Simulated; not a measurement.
Q: These are the eigenvalues of the occupied orbitals of an atom or ion with whole-number occupations (eV). Method: Dirac Kohn-Sham, LDA (Slater exchange, Perdew-Wang correlation), spin-unpolarised, spherical densities, finite nucleus; Fermi nuclear charge, rms radius of each element as measured or else 0.836 A^(1/3) + 0.57 fm; computed with a radial shooting solver on a logarithmic mesh with Libxc functionals.

| orbital | eigenvalue |
|---|---|
| 1s1/2 | -115570.6 |
| 2s1/2 | -21596.13 |
| 2p1/2 | -20853.83 |
| 2p3/2 | -17031.12 |
| 3s1/2 | -5458.708 |
| 3p1/2 | -5115.041 |
| 3p3/2 | -4234.474 |
| 3d3/2 | -3679.192 |
| 3d5/2 | -3500.312 |
| 4s1/2 | -1397.112 |
| 4p1/2 | -1241.276 |
| 4p3/2 | -1011.456 |
| 4d3/2 | -760.2151 |
| 4d5/2 | -717.9180 |
| 4f5/2 | -387.4385 |
| 4f7/2 | -376.4185 |
| 5s1/2 | -318.3494 |
| 5p1/2 | -257.5495 |
| 5p3/2 | -202.8567 |
| 5d3/2 | -113.3393 |
| 5d5/2 | -105.2388 |
| 6s1/2 | -57.7248 |
| 6p1/2 | -40.0223 |
| 6p3/2 | -30.8879 |
| 5f5/2 | -13.6979 |
| 5f7/2 | -12.8359 |
| 7p1/2 | -7.9496 |
| 7p3/2 | -6.7816 |

Which element is it, and in what charge state? The configuration may be excited. Open shells, if any, are shared by 2j + 1.

A: Z = 92, uranium, charge +1: U+ in [Rn] 5f3 7p2. The list shows which subshells hold electrons but not how many an open one holds; the 1s level, -4247.1 hartree, gives Z - s = 92.2 by -(Z - s)^2/2, which with screening and relativity narrows Z to a few neighbours, and the depths of the outer levels then fix element, charge and occupations together.

Timing: the run behind this took 0.3 s (wall time) on one thread (processor not recorded).
